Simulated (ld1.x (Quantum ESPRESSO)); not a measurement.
**lanthanum (La) TM: all-electron and pseudo phase curves**

* Element: lanthanum
* Generator: ld1.x (Quantum ESPRESSO) 7.5
* Type: norm-conserving Troullier–Martins (Kleinman–Bylander form)
* Functional: PBE
* Relativity: scalar-relativistic
* Frozen core: [Kr] 4d10 5s2
* Valence charge: 9
* Reference configuration: 4f0 5p6 5d0 6s0 6p0 (charge +3)
* Partial waves: 5p (bound): rc 2.85 bohr; 5d (bound, empty): rc 2.00 bohr; 4f (bound, empty): rc 1.45 bohr; 6s (bound, empty): rc 2.75 bohr
* Local potential: the s channel
* Core correction: Bessel-smoothed model core inside 1.00 bohr

The phase is arctan(r·u′/u) with u = r·R(r), unwrapped; energies in Ry, scanned from -5 to 5 Ry. A pole is an energy at which the radial function vanishes at the test radius. The pseudo phase is shifted by a multiple of π to meet the all-electron one at the reference energy, and phase errors are pseudo minus all-electron; the curves can meet again beyond the range given. Levels narrower than the energy grid can be missing from the lists of poles.

| channel | radius (bohr) | reference energy (Ry) | poles, all-electron | poles, pseudo | unbroken range about the reference energy with phases within 0.05 rad | phase error 1 Ry above the reference energy (rad) |
| --- | --- | --- | --- | --- | --- | --- |
| s | 3.08 | -1.49 | -4.46, 1.07 | -0.72, 2.35 | -3.7 to -1.3 | -1.058 |
| p | 3.08 | -3.29 | -3.10, 2.25 | -3.10, 4.25 | -3.4 to -1.9 | +0.030 |
| d | 3.08 | -1.72 | -1.09, 4.31 | -1.04 | below -0.1 | +0.022 |
| f | 3.08 | -2.01 | -1.96, 1.47 | -1.96 | -2.0 to -1.7 | +0.161 |

Phases in the s channel:

```
E (Ry)  all-electron  pseudo
 -5.00         1.313  -1.766
 -4.74         1.170  -1.776
 -4.48        -1.534  -1.786
 -4.22        -1.708  -1.798
 -3.96        -1.752  -1.812
 -3.70        -1.781  -1.829
 -3.44        -1.807  -1.850
 -3.18        -1.836  -1.875
 -2.92        -1.870  -1.907
 -2.66        -1.914  -1.950
 -2.40        -1.976  -2.010
 -2.14        -2.068  -2.098
 -1.88        -2.222  -2.245
 -1.62        -2.517  -2.523
 -1.36        -3.092  -3.108
 -1.10        -3.772  -3.926
 -0.84        -4.171  -4.494
 -0.58        -4.372  -5.087
 -0.32        -4.485  -6.607
 -0.06        -4.558  -7.300
  0.20        -4.609  -7.508
  0.46        -4.647  -7.612
  0.72        -4.678  -7.677
  0.98        -4.704  -7.722
  1.24        -4.727  -7.757
  1.50        -4.748  -7.785
  1.76        -4.768  -7.809
  2.02        -4.788  -7.830
  2.28        -4.810  -7.849
  2.54        -4.833  -7.868
  2.80        -4.860  -7.886
  3.06        -4.893  -7.905
  3.32        -4.935  -7.926
  3.58        -4.994  -7.952
  3.84        -5.083  -7.984
  4.10        -5.239  -8.029
  4.36        -5.560  -8.104
  4.62        -6.242  -8.261
  4.88        -6.971  -8.765
```

Cost: the run behind this took 2.3 s (wall time) on one thread (processor not recorded).
